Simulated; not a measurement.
Final energies of [Mo(O)2Cl]+ ([O]=[Mo+](=[O])[Cl]) in kcal/mol relative to the state "singlet", each level at its own relaxed geometry (unnamed code in def2-TZVP with def2 ECPs; open shells unrestricted; singlets unrestricted at PBE, unrestricted at r2SCAN, unrestricted at B3LYP (VWN5), unrestricted at PBE0). A star marks a level that ends at another structure (bonds, symmetry or shape) than PBE0. These are local relaxations, not a global search.

The multiplicity alone is fixed; the levels may sit in different spatial states of the open shells.

The structure taken as zero, at PBE0/def2-TZVP with def2 ECPs:

```xyz
4

Mo     0.2174     0.3150     0.3495
O      1.4697    -0.4956    -0.3344
O     -0.5785    -0.8179     1.2303
Cl    -1.1086     0.9985    -1.2454
```
Charge +1, spin multiplicity 1.

| state | ends at PBE0 as | PBE | r2SCAN | B3LYP (VWN5) | PBE0 |
|---|---|---|---|---|---|
| singlet | bonds of the start, pyramidal, angles summing to 321° (Cs) | 0.0 | 0.0 | 0.0 | 0.0 |
| triplet | bonds of the start, pyramidal, angles summing to 335° (C1) | 52.8* | 48.8 | 45.8 | [?] |

### Question
Estimate the withheld PBE0 energies.

### Answer

- triplet, PBE0: 46.8

* triplet, PBE: same bonds, pyramidal, angles summing to 332° (Cs); against PBE0: Mo–O 1.72 against 1.63/1.83 Å; Cl–Mo 2.23 against 2.17 Å, perhaps another electronic state.

Spin–orbit coupling is left out, which matters for heavy atoms.
